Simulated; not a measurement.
Task: The lawrencium ion Lr2+, 101 electrons, occupied as [Rn] 5f14 7s1 (the NIST ground configuration). Calculated with a radial shooting solver on a logarithmic mesh with Libxc functionals: scalar-relativistic Kohn-Sham, r2SCAN, spin-polarised, spherical densities, finite nucleus; open shells are filled with parallel spins first (spin-orbit coupling, left out, can overturn this in heavy ions); meta-GGA in the generalised Kohn-Sham scheme; Fermi nuclear charge, rms radius 5.95 fm (estimated from 0.836 A^(1/3) + 0.57 fm); hard spherical wall at 5 bohr. Some entries of the table are withheld. Estimate them.

orbital  occ.  eigenvalue (eV)  <r^2> (bohr^2)
1s up       1        -153923.9       0.0001869
1s down     1        -153923.8       0.0001869
2s up       1        -30171.18        0.002747
2s down     1        -30171.17        0.002747
2p up       3        -23897.15        0.002641
2p down     3        -23897.14        0.002641
3s up       1        -7911.076         0.01766
3s down     1        -7911.072         0.01766
3p up       3        -6208.045         0.01999
3p down     3        -6208.043         0.01999
3d up       5        -4980.428         0.01687
3d down     5        -4980.423         0.01687
4s up       1        -2162.943         0.07966
4s down     1        -2162.925         0.07966
4p up       3        -1608.197         0.09633
4p down     3        -1608.176         0.09633
4d up       5        -1137.944          0.1041
4d down     5        -1137.921          0.1041
4f up       7        -672.4171         0.09727
4f down     7        -672.3990         0.09727
5s up       1        -518.8929          0.3226
5s down     1        -518.8776          0.3225
5p up       3        -340.6647          0.4196
5p down     3        -340.6518          0.4195
5d up       5        -177.0276          0.5606
5d down     5        -176.9971          0.5605
6s up       1         -87.9896           1.547
6s down     1         -87.9867           1.547
6p up       3         -46.5014           2.536
6p down     3         -46.3828           2.483
5f up       7         -27.8714           1.179
5f down     7         -27.7843           1.166
7s up       1         -17.2860             (1)
7s down     0         -15.0505             (2)
6d up       0              (3)             (4)
6d down     0              (5)             (6)
7p up       0          -7.2619           9.578
7p down     0          -5.4747           9.946
6f up       0           5.0789           9.711
6f down     0           5.3826           10.34

Result: 
(1) 7s up <r^2> (bohr^2): 7.946
(2) 7s down <r^2> (bohr^2): 7.874
(3) 6d up eigenvalue (eV): -14.6720
(4) 6d up <r^2> (bohr^2): 5.630
(5) 6d down eigenvalue (eV): -13.6190
(6) 6d down <r^2> (bohr^2): 5.429

The run behind this took 0.25 s on one thread (processor not recorded).
